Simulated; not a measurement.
The numbers below are computed, except where a source is named.
Task: The table gives one normalised radial function P(r) = r R(r) of Cm in [Rn] 5f7 6d1 7s2 (r in bohr). Level of theory: scalar-relativistic Kohn-Sham, PBE, spin-polarised, spherical densities, point nucleus; open shells are filled with parallel spins first (spin-orbit coupling, left out, can overturn this in heavy ions) (a radial shooting solver on a logarithmic mesh with Libxc functionals).

r	P
0.0005249	0.0522
0.0008483	0.0706
0.001382	0.0934
0.002233	0.1175
0.003638	0.1366
0.00588	0.1348
0.009502	0.0883
0.01548	-0.0250
0.02502	-0.1668
0.04043	-0.1857
0.06586	0.0802
0.1064	0.2853
0.1734	-0.1731
0.2802	-0.2874
0.4528	0.5326
0.7377	-0.0905
1.192	-1.0389
1.927	-0.5568
3.139	-0.0738
5.072	-0.0020
8.263	0.0000
13.35	0.0000

Which n and l does it have? It may be an empty orbital.

Result: n = 6, l = 0: the number of nodes gives n - l - 1 = 5, the rise at small r (about r^(l+1), flatter next to the nucleus through relativity) gives l, and the extent must fit the shell. The curve is that of 6s down; the table hardly tells the two spins apart. 6s down: eigenvalue -53.351 eV, 5 radial nodes at r = 0.0142, 0.0590, 0.152, 0.333, 0.715 bohr, <r> = 1.35 bohr, 90 % of the charge inside 1.92 bohr.

The calculation behind this took 0.51 s of wall time on one thread (processor not recorded).
